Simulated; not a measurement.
W(NCH)(CO)5 (C6HNO5W), 14 atoms. Hardware: 6 threads of Intel Xeon 6975P-C on a shared host.

In the def2 sets W takes a core potential; there is no spin–orbit coupling.

How many basis functions does each of these runs have, and roughly what does it cost? PBE0-D4/def2-TZVP, charge 1 doublet at the geometry of the charge 0 singlet, energy; r2SCAN-D4/def2-SVP, charge 0 triplet, relaxation, 13 steps; LDA (SPW92)/def2-TZVP, charge 0 singlet, energy, from earlier orbitals; LDA (SPW92)/def2-TZVP, charge 0 triplet, energy, from earlier orbitals; PBE0-D4/def2-SVP, charge 0 singlet, energy, from earlier orbitals; r2SCAN-D4/def2-SVP, charge 0 singlet, relaxation, 6 steps; r2SCAN-D4/def2-TZVP, charge 0 singlet, energy, from earlier orbitals; r2SCANh-D4/def2-TZVP, charge 0 singlet, energy and forces, from earlier orbitals; PBE-D4/def2-TZVP, charge 0 triplet, energy, from earlier orbitals; PBE-D4/def2-TZVP, charge 0 singlet, energy, from earlier orbitals; r2SCANh-D4/def2-TZVP, charge 0 triplet, energy, from earlier orbitals; r2SCAN-D4/def2-TZVP, charge 0 triplet, energy, from earlier orbitals.

Other jobs shared the machine, so times can vary by a factor of up to 3. A dash marks memory too small to be measured apart from the calling script's.

```json
{"run": "LDA (SPW92)/def2-TZVP, charge 0 singlet, energy, from earlier orbitals", "functions": "418", "fitting or Cholesky vectors": "2358", "wall time": "2 s", "peak host memory (GiB)": "0.92"}
{"run": "PBE0-D4/def2-SVP, charge 0 singlet, energy, from earlier orbitals", "functions": "205", "fitting or Cholesky vectors": "2240", "wall time": "2.4 s", "peak host memory (GiB)": "0.95"}
{"run": "PBE-D4/def2-TZVP, charge 0 singlet, energy, from earlier orbitals", "functions": "418", "fitting or Cholesky vectors": "2358", "wall time": "2.9 s", "peak host memory (GiB)": "0.93"}
{"run": "LDA (SPW92)/def2-TZVP, charge 0 triplet, energy, from earlier orbitals", "functions": "418", "fitting or Cholesky vectors": "2358", "wall time": "3.5 s", "peak host memory (GiB)": "1.1"}
{"run": "r2SCAN-D4/def2-TZVP, charge 0 singlet, energy, from earlier orbitals", "functions": "418", "fitting or Cholesky vectors": "2358", "wall time": "4.7 s", "peak host memory (GiB)": "0.99"}
{"run": "PBE-D4/def2-TZVP, charge 0 triplet, energy, from earlier orbitals", "functions": "418", "fitting or Cholesky vectors": "2358", "wall time": "6 s", "peak host memory (GiB)": "1.1"}
{"run": "r2SCAN-D4/def2-SVP, charge 0 singlet, relaxation, 6 steps", "functions": "205", "fitting or Cholesky vectors": "2200", "wall time": "11 s", "peak host memory (GiB)": "–"}
{"run": "r2SCANh-D4/def2-TZVP, charge 0 singlet, energy and forces, from earlier orbitals", "functions": "418", "fitting or Cholesky vectors": "2358", "wall time": "11 s", "peak host memory (GiB)": "2.4"}
{"run": "r2SCAN-D4/def2-TZVP, charge 0 triplet, energy, from earlier orbitals", "functions": "418", "fitting or Cholesky vectors": "2358", "wall time": "12 s", "peak host memory (GiB)": "1.3"}
{"run": "r2SCANh-D4/def2-TZVP, charge 0 triplet, energy, from earlier orbitals", "functions": "418", "fitting or Cholesky vectors": "2358", "wall time": "25 s", "peak host memory (GiB)": "2.5"}
{"run": "r2SCAN-D4/def2-SVP, charge 0 triplet, relaxation, 13 steps", "functions": "205", "fitting or Cholesky vectors": "2200", "wall time": "43 s", "peak host memory (GiB)": "–"}
{"run": "PBE0-D4/def2-TZVP, charge 1 doublet at the geometry of the charge 0 singlet, energy", "functions": "418", "fitting or Cholesky vectors": "2434", "wall time": "73 s", "peak host memory (GiB)": "2.6"}
```
